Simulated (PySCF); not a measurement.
Calculation: PySCF with PBE-D3(BJ)/def2-TZVP // PBE0-D4/def2-TZVP. Isolated molecules, 0 K electronic values unless said otherwise. One relaxed conformer stands for a flexible species; it need not be the lowest. 

Reference species (SMILES): `N/C=[SiH]\N` (neutral, multiplicity 1).

| Quantity | Result |
|---|---|
| HOMO | -4.08 eV |
| LUMO | -1.71 eV |

Changed species: `N1[SiH2]NC1`.

Task: Give the shifts of the HOMO and LUMO.

Result: the HOMO decreases by 1.08 eV, to -5.16 eV; the LUMO rises by 0.86 eV, to -0.85 eV.
